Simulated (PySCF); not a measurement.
# Unknown compound

The spectra below were simulated for a compound C₇H₉F.

¹H NMR (400 MHz, computed): δ 6.10 (m, 1H), 5.11 (m, 1H), 5.08 (m, 1H), 2.41 (m, 2H), 2.27 (m, 2H), 1.72 (m, 2H).

¹³C{¹H} NMR (computed): δ 175.6 (C), 148.8 (C), 116.4 (CH2), 114.9 (CH), 34.2 (CH2), 30.8 (CH2), 26.6 (CH2).

Equivalent nuclei averaged, no relativistic terms, one conformer, in vacuum. Geometry from GFN2-xTB; PBE0/pcSseg-1 with gauge-including orbitals; PySCF 2.14.0 with density-fitted response routines.

Scale: TMS for ¹H (σ = 31.72 ppm) and ¹³C (σ = 186.93 ppm) (reference shieldings calculated alike).

Question: Choose the structure that fits.
A. CC1=CC[C@H](F)C=C1
B. C[C@]12[C@@H]3C[C@@]1(F)C[C@@H]32
C. C=C1C=C(F)CCC1
D. C=C[C@](C)(F)C#CC

Answer: C. 

The formula gives 3 degrees of unsaturation (1 ring in the answer). 7 carbon signals for 7 carbons: no two carbons are equivalent. Carbon types of the structure: 2 × C, 1 × CH, 4 × CH2, which accounts for all hydrogens. δC 175.6, 148.8: fully substituted alkene carbon. δC 116.4: terminal =CH2 carbon; as expected for a trigonal carbon in a double bond. δC 114.9: alkene CH; an sp2 carbon of a C=C bond. δC 26.6: sp3 CH2 in a ring; aliphatic region, no heteroatom directly attached. δH 2.41, 2.27: hydrogen on an allylic sp3 CH2; allylic position.

The others: C=C[C@](C)(F)C#CC would give 5 signals for carbon-bound and other non-exchanging H, not 6; C[C@]12[C@@H]3C[C@@]1(F)C[C@@H]32 would give 5 carbon signals, not 7; CC1=CC[C@H](F)C=C1 would give 7 signals for carbon-bound and other non-exchanging H, not 6.

Splittings by ¹⁹F in the carbon and heteronuclear signals aren't shown, as no couplings were computed. Shifts are as computed. Against solution values, carbons near 30 ppm lie about +3 ppm off and those near 130 ppm about +5 ppm. Of 1309 compounds with measured shifts, 239 miss one by over three times the rms of a fit or turn the order of signals round; such compounds aren't used in these exercises. No couplings were computed; multiplicities are counted from neighbouring protons, with m where these are inequivalent, close in shift, in a saturated or five-membered ring or joined by F or P, and br s for small geminal =CH2 splittings.

Cost: 4 timed runs behind this (PBE0/pcSseg-1 NMR shielding; inputs of 17 atoms) needed 21 to 50 s of wall time each, on one thread of various Arm Neoverse and Intel Xeon processors (where recorded). Some hosts were shared, so the times are rough.
